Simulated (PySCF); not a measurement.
Distorted geometries of [Dy(CO)2]3+

[Dy(CO)2]3+ (singlet in the valence; each metal's 4f electrons, 9 of them, lie in its core potential, out of spins and levels). PySCF 2.14.0, RKS TPSS, Dy lcecp-1-SVP with ECP55, C def2-SVP, O def2-SVP; non-relativistic Hamiltonian with scalar-relativistic core potentials where named; density fitting; no spin-orbit coupling. Relaxed geometry:

```xyz
5

Dy    1.1948   -0.0960    0.0000
C    -0.2022    0.0163    2.1735
O    -0.7973    0.0641    3.1256
C    -0.2022    0.0163   -2.1735
O    -0.7973    0.0641   -3.1256
```

Q: Order these distorted geometries by energy above the relaxed one, lowest first.
A.
```xyz
5

Dy    0.9881    0.2445    0.1376
C    -0.1961   -0.1404    2.1761
O    -0.7503    0.0784    3.3278
C    -0.0781   -0.1684   -2.0858
O    -0.7676    0.0505   -3.5557
```
B.
```xyz
5

Dy    1.2235   -0.1355   -0.0158
C    -0.1887    0.0243    2.2106
O    -0.7874    0.0319    3.1261
C    -0.2093    0.0550   -2.1981
O    -0.8420    0.0890   -3.1228
```
C.
```xyz
5

Dy    1.4200    0.1324    0.0400
C    -0.1406   -0.1748    2.2642
O    -0.7080    0.1014    2.9609
C    -0.3597   -0.0107   -2.1636
O    -1.0156    0.0163   -3.1015
```

A: B (0.08 eV), C (3.87 eV), A (7.56 eV).

Q: Which forces (eV/Å) act in the one that lies 7.56 eV up?

A: 
```
Dy    1.06   0.16  -0.90
C    -6.01   2.20  12.30
O     5.21  -2.33 -10.95
C    -5.53   1.77 -11.66
O     5.27  -1.79  11.21
```
Forces carry noise of the integration grid, about 0.01 to 0.03 eV/Å.

No frequency check is given that shows the relaxed geometry to be a minimum. An lcecp potential fixes the number of 4f electrons, so in runs with it no electron can move into or out of that shell.

Run times: 4 timed runs behind this (inputs of 5 atoms) needed 6.3 s to 1.8 min of wall time each, on 2 threads of Intel Xeon Platinum 8259CL (Skylake/Cascade Lake). The hosts were shared with other jobs.
